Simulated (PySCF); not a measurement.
Mean polarisability (bohr³) of eight boron compounds: PBE beside ωB97X, computed with PySCF for isolated molecules in the bases named; differences from unrounded values. The eight are the first of their class met in an unordered collection, after screening for sound electronic states; none was chosen by its value. Each molecule has one DFT geometry for both levels.

| molecule | basis | ωB97X | PBE | difference |
|---|---|---|---|---|
| C₂H₆BNO₂, SMILES OB(N)OC=C | def2-TZVP | 52.6 | ? | ? |
| C2H7BFNO, SMILES CCNB(O)F | def2-TZVP | 50.5 | 53.6 | 3.1 |
| 2-methyl-1,3,2-diazaborolidine (C₃H₉BN₂), SMILES CB1NCCN1 | def2-TZVP | 62.2 | 65.7 | 3.5 |
| C4H5BO2, SMILES O=C(C)B(C#C)O | def2-TZVP | 63.5 | ? | ? |
| C₄H₇BFN, SMILES N1=C(B(F)C1)CC | def2-TZVP | 65.5 | 69.4 | 3.9 |
| C2H6BNO, SMILES NB1CCO1 | def2-TZVP | 45.9 | 48.5 | 2.6 |
| C3H5BFNO, SMILES CB(F)/C=N/C=O | def2-TZVP | 59.3 | 63.4 | 4.0 |
| C3H7BO3, SMILES O1COB(C1)OC | def2-TZVP | 56.9 | ? | ? |

Question: Fill in the missing entries. (The exact figures need the calculation; the answer reports its results.)

Answer: 
- C₂H₆BNO₂, SMILES OB(N)OC=C, PBE: 55.5
- C₂H₆BNO₂, SMILES OB(N)OC=C, difference: 2.8
- C4H5BO2, SMILES O=C(C)B(C#C)O, PBE: 69.3
- C4H5BO2, SMILES O=C(C)B(C#C)O, difference: 5.8
- C3H7BO3, SMILES O1COB(C1)OC, PBE: 60.4
- C3H7BO3, SMILES O1COB(C1)OC, difference: 3.5

PBE lies below ωB97X in 0 and above it in 8 of the eight; the mean signed difference is 3.7 and the largest 5.8 bohr³.
